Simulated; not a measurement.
Neutral berkelium, configuration [Rn] 5f7 6d1 7s2 7p1 (not the ground configuration). All-electron calculation, Dirac Kohn-Sham, BLYP, spin-unpolarised, spherical densities, finite nucleus; open shells fill j = l - 1/2 first; Fermi nuclear charge, rms radius 5.82 fm (estimated from 0.836 A^(1/3) + 0.57 fm). Program: a radial shooting solver on a logarithmic mesh with Libxc functionals.

Spin-orbit splittings of the eigenvalues, e(l+1/2) - e(l-1/2), with zeta = 2 splitting/(2l+1) and mean radii in bohr:

\begin{tabular}{lrrrrr}
shell & occ. & splitting (eV) & zeta (eV) & <r> j=l-1/2 & <r> j=l+1/2 \\ \hline
2p & 6 & 4997 & 3331 & 0.04176 & 0.05270 \\
3p & 6 & 1167 & 778.2 & 0.1271 & 0.1467 \\
3d & 10 & 229.4 & 91.75 & 0.1260 & 0.1317 \\
4p & 6 & 312.4 & 208.3 & 0.2909 & 0.3288 \\
4d & 10 & 56.35 & 22.54 & 0.3234 & 0.3344 \\
4f & 14 & 15.33 & 4.381 & 0.3189 & 0.3243 \\
5p & 6 & 78.85 & 52.57 & 0.6213 & 0.7010 \\
5d & 10 & 11.81 & 4.724 & 0.7710 & 0.7983 \\
5f & 7 & 1.638 & 0.4680 & 1.129 & 1.160 \\
6p & 6 & 13.35 & 8.899 & 1.447 & 1.690 \\
6d & 1 & 0.8319 & 0.3328 & 2.604 & 2.790 \\
7p & 1 & 0.9266 & 0.6177 & 4.603 & 5.649 \\
\end{tabular}

Run time: the run behind this took 0.21 s on one thread (processor not recorded).
